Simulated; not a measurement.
All-electron atom: S2+ in [Ne] 3s2 3p2. Calculated with a radial shooting solver on a logarithmic mesh with Libxc functionals: scalar-relativistic Kohn-Sham, PBE, spin-polarised, spherical densities, point nucleus; open shells are filled with parallel spins first.

Local quantities along the radius. ELF = 1/(1 + alpha^2) is the electron localisation function; alpha = (tau - tau_W)/tau_unif compares the Pauli kinetic energy density with that of the uniform gas (summed over spins). tau is taken from the large components.

```
   r/bohr * ELF (the largest magnitude, 1, reaches the edge; | marks zero)
 0.005056 |                                                      *
 0.005701 |                                                      *
 0.006428 |                                                      *
 0.007247 |                                                      *
 0.008171 |                                                      *
 0.009213 |                                                      *
  0.01039 |                                                      *
  0.01171 |                                                      *
  0.01321 |                                                      *
  0.01489 |                                                      *
  0.01679 |                                                      *
  0.01893 |                                                      *
  0.02134 |                                                      *
  0.02406 |                                                      *
  0.02713 |                                                      *
  0.03059 |                                                      *
  0.03449 |                                                      *
  0.03889 |                                                      *
  0.04384 |                                                      *
  0.04943 |                                                      *
  0.05574 |                                                     *
  0.06284 |                                                     *
  0.07085 |                                                    *
  0.07989 |                                                  *
  0.09007 |                                              *
   0.1016 |                                       *
   0.1145 |                             *
   0.1291 |                   *
   0.1467 |             *
   0.1654 |           *
   0.1865 |             *
   0.2103 |                   *
   0.2371 |                           *
   0.2674 |                                   *
   0.3015 |                                         *
   0.3399 |                                             *
   0.3832 |                                              *
   0.4321 |                                               *
   0.4872 |                                              *
   0.5493 |                                           *
   0.6193 |                                   *
   0.6983 |                     *
   0.7873 |         *
   0.8877 |     *
    1.001 |      *
    1.128 |                *
    1.272 |                                  *
    1.435 |                                            *
    1.617 |                                                *
    1.824 |                                                *
    2.056 |                                              *
    2.318 |                                           *
    2.614 |                                    *
    2.947 |                         *
    3.323 |             *
    3.747 |    *
    4.224 | *
    4.763 *
     5.37 *
    6.055 *
```

On this mesh the ELF has minima near r = 0.17, 0.89 bohr, which separate the shells, and maxima near 0.43 (0.87), 1.8 (0.89).

Cost: the run behind this needed 0.09 s on one thread (processor not recorded).
